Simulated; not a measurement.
Reactions of C₆H₁₃NO (`CCCC(=O)N(C)C`).

Gas-phase electronic energies from the program, PBE0-D4/def2-TZVP geometries. CBS: MP2 limit from def2 TZ/QZ plus the TZ coupled-cluster correction, frozen cores. This one scheme is used for every species. DFT in def2-TZVPP. B3LYP here is the variant with VWN-RPA as its local correlation; programs differ in this. Triplets are unrestricted, without spin–orbit coupling. def2 core potentials past Kr. For I outer-core shells are correlated without core-valence functions, which leaves a few kJ/mol of doubt a bond. Each species was taken in one conformer, which may not be the lowest.

```
                                                       reaction  B3LYP-D4 (kcal/mol)  MP2/CBS(def2) (kcal/mol)  PBE-D4 (kcal/mol)  ωB97M-V (kcal/mol)
                    `CCCC(=O)N(C)C` + H₂S → `CCCS` + `CN(C)C=O`                  4.2                       4.6                3.6                 5.6
            `CCCC(=O)N(C)C` + H₂O → `CCCC(=O)O` + dimethylamine                  4.0                       6.7                4.5                 3.3
                `CCCC(=O)N(C)C` + CH₄ → `CCC(=O)N(C)C` + ethane                  2.5                       3.0                2.6                 3.0
    `CCCC(=O)N(C)C` + `OC(F)F` → `CCOC(F)F` + dimethylacetamide                  7.9                      10.7                8.8                 9.0
                    `CCCC(=O)N(C)C` + H₂ → `CCC(=O)N(C)C` + CH₄                -16.6                     -14.8              -15.4               -15.6
`CCCC(=O)N(C)C` + `B1[SiH2]S1` → `CB1[SiH2]S1` + `CCC(=O)N(C)C`                -12.6                     -12.0              -13.0               -11.6
                     `CCCC(=O)N(C)C` + HI → `CCCI` + `CN(C)C=O`                  1.7                       0.0                1.4                 3.8
          `CCCC(=O)N(C)C` + `B1CN1` → `CB1CN1` + `CCC(=O)N(C)C`                -11.9                     -11.3              -12.1               -11.3
            `CCCC(=O)N(C)C` + ethane → `CCC(=O)N(C)C` + propane                  0.6                       0.6                0.7                 1.0
           `CCCC(=O)N(C)C` → `CCC(=O)N(C)C` + `[CH2]` (triplet)                102.5                     107.8              105.9               105.5
```

(1) Give the CCSD(T)/CBS values in the same order. (An estimate is asked.)

Largest T1 diagnostic: 0.017, for `B1[SiH2]S1`.

## Answers

(1) Computed: 5.4, 5.2, 3.0, 9.6, -15.3, -11.2, 1.7, -10.9, 0.8, 104.9 kcal/mol.

Wall-clock times of runs on species here (2 to 21 atoms): PBE-D4/def2-TZVPP single point (22 runs), 0.1 to 9.5 s each on 2 to 4 threads, plus one NVIDIA H100 GPU for 4 of the runs; B3LYP-D4/def2-TZVPP single point (22 runs), 0.1 to 15 s each on 2 to 4 threads, plus one NVIDIA H100 GPU for 4 of the runs; PBE0-D4/def2-TZVP relaxation (22 runs), 0.15 to 88 s each on 2 to 4 threads, plus one NVIDIA H100 GPU for 4 of the runs; PBE0-D4/def2-TZVP vibrational analysis (17 runs), 0.15 s to 8.1 min each on 2 to 4 threads, plus one NVIDIA H100 GPU for one of the runs. They ran on various AMD EPYC, Arm Neoverse and Intel Xeon processors (where recorded). Some hosts and some GPUs were shared, and the program was a development build.
